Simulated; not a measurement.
Values are calculated unless marked as measured or tabulated.
In4+, 45 electrons, occupied as [Kr] 4d9. Code: a radial shooting solver on a logarithmic mesh with Libxc functionals. Model: scalar-relativistic Kohn-Sham, PBE, spin-polarised, spherical densities, finite nucleus; open shells are filled with parallel spins first (spin-orbit coupling, left out, can overturn this in heavy ions); Fermi nuclear charge, rms radius 4.6156 fm.

Normalised radial functions P(r) = r R(r), r in bohr:

r         3d down  4d down
0.001787   0.0000   0.0000
0.002048   0.0000   0.0000
0.002346   0.0001   0.0000
0.002709   0.0001   0.0000
0.003104   0.0001   0.0000
0.003585   0.0002   0.0001
0.004107   0.0003   0.0001
0.004705   0.0004   0.0001
0.005434   0.0006   0.0002
0.006225   0.0009   0.0003
0.00719    0.0013   0.0005
0.008237   0.0019   0.0007
0.009437   0.0027   0.0010
0.0109     0.0040   0.0015
0.01249    0.0059   0.0022
0.01442    0.0087   0.0033
0.01652    0.0125   0.0048
0.01893    0.0180   0.0069
0.02186    0.0263   0.0100
0.02504    0.0374   0.0142
0.02892    0.0540   0.0205
0.03314    0.0756   0.0287
0.03796    0.1052   0.0399
0.04384    0.1475   0.0559
0.05023    0.2009   0.0760
0.05801    0.2748   0.1037
0.06646    0.3642   0.1370
0.07614    0.4753   0.1780
0.08794    0.6180   0.2300
0.1007     0.7761   0.2866
0.1154     0.9534   0.3481
0.1333     1.1546   0.4145
0.1527     1.3456   0.4721
0.1764     1.5318   0.5186
0.2021     1.6740   0.5387
0.2315     1.7643   0.5250
0.2674     1.7858   0.4634
0.3063     1.7264   0.3546
0.3538     1.5800   0.1852
0.4053     1.3755  -0.0185
0.4643     1.1288  -0.2497
0.5363     0.8528  -0.5007
0.6144     0.6080  -0.7177
0.7096     0.3896  -0.8981
0.8129     0.2334  -1.0015
0.9314     0.1265  -1.0308
1.076      0.0585  -0.9851
1.232      0.0249  -0.8836
1.423      0.0086  -0.7360
1.63       0.0027  -0.5802
1.868      0.0007  -0.4276
2.157      0.0001  -0.2858
2.472      0.0000  -0.1792
2.854      0.0000  -0.0982
3.27       0.0000  -0.0494
3.747      0.0000  -0.0218
4.327      0.0000  -0.0078
4.957      0.0000  -0.0024
5.725      0.0000  -0.0006
6.559      0.0000  -0.0001

3d down: eigenvalue -481.83 eV, 0 radial nodes, <r> = 0.324 bohr, 90 % of the charge inside 0.511 bohr. 4d down: eigenvalue -64.668 eV, 1 radial node at r = 0.401 bohr, <r> = 1.11 bohr, 90 % of the charge inside 1.71 bohr.

The run behind this took 0.26 s (wall time) on one thread of Arm Neoverse N1. The host was shared, so the time is rough.
